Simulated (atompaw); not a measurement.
# Plane-wave convergence, PAW (atompaw) potential for carbon

```json
{"Element": "carbon", "Generator": "atompaw 4.2.0.5", "Type": "PAW", "Functional": "PBE", "Relativity": "scalar-relativistic", "Frozen core": "[He]", "Valence charge": "4", "Reference configuration": "2s1 2p3", "Partial waves": "2s (bound): rc 1.20 bohr; 2s channel at 2.6 Ry: rc 1.20 bohr; 2p (bound): rc 2.55 bohr; 2p channel at 0.15 Ry: rc 2.55 bohr", "Local potential": "bessel scheme, radius 1.90 bohr", "Core correction": "smooth core density matched at 2.10 bohr", "Augmentation charge": "sinc compensation charge, radius 2.10 bohr; PAW radius 2.55 bohr; waves and projectors: custom polynom vanderbiltortho"}
```

The pseudo-atom Hamiltonian at the reference potential is diagonalised in spherical Bessel functions j_l(qr) that vanish at 20 bohr, with q² up to the cutoff. All-electron valence levels (Ry): 2s -1.0438, 2p -0.4198.

How do the lowest levels (Ry) of each channel move with the cutoff, and are there ghosts?

```json
{"cutoff (Ry)": "8", "s #1": "-1.0189", "s #2": "-0.0178", "p #1": "-0.4118", "d #1": "0.0719", "f #1": "0.1167", "f #2": "0.2509", "Σ f·Δε (mRy)": "48.9"}
{"cutoff (Ry)": "10", "s #1": "-1.0193", "s #2": "-0.0178", "p #1": "-0.4187", "d #1": "0.0719", "f #1": "0.1167", "f #2": "0.2509", "Σ f·Δε (mRy)": "28.0"}
{"cutoff (Ry)": "15", "s #1": "-1.0253", "s #2": "-0.0181", "p #1": "-0.4196", "d #1": "0.0719", "f #1": "0.1167", "f #2": "0.2509", "Σ f·Δε (mRy)": "19.2"}
{"cutoff (Ry)": "18", "s #1": "-1.0320", "s #2": "-0.0184", "p #1": "-0.4197", "d #1": "0.0719", "f #1": "0.1167", "f #2": "0.2509", "Σ f·Δε (mRy)": "12.2"}
{"cutoff (Ry)": "25", "s #1": "-1.0392", "s #2": "-0.0187", "p #1": "-0.4198", "d #1": "0.0719", "f #1": "0.1167", "f #2": "0.2509", "Σ f·Δε (mRy)": "4.6"}
{"cutoff (Ry)": "30", "s #1": "-1.0420", "s #2": "-0.0188", "p #1": "-0.4198", "d #1": "0.0719", "f #1": "0.1167", "f #2": "0.2509", "Σ f·Δε (mRy)": "1.7"}
{"cutoff (Ry)": "40", "s #1": "-1.0436", "s #2": "-0.0189", "p #1": "-0.4198", "d #1": "0.0719", "f #1": "0.1167", "f #2": "0.2509", "Σ f·Δε (mRy)": "0.1"}
{"cutoff (Ry)": "45", "s #1": "-1.0437", "s #2": "-0.0189", "p #1": "-0.4198", "d #1": "0.0719", "f #1": "0.1167", "f #2": "0.2509", "Σ f·Δε (mRy)": "0.1"}
{"cutoff (Ry)": "400", "s #1": "-1.0438", "s #2": "-0.0189", "p #1": "-0.4198", "d #1": "0.0719", "f #1": "0.1167", "f #2": "0.2509", "Σ f·Δε (mRy)": "0.0"}
```

Result: no extra level below or beside the all-electron valence levels (s, p, d, f tested); 10 mRy is reached at 21 Ry and 1 mRy at 35 Ry.

Cost: the atompaw run behind this took 1.7 s of wall time on one thread (processor not recorded).
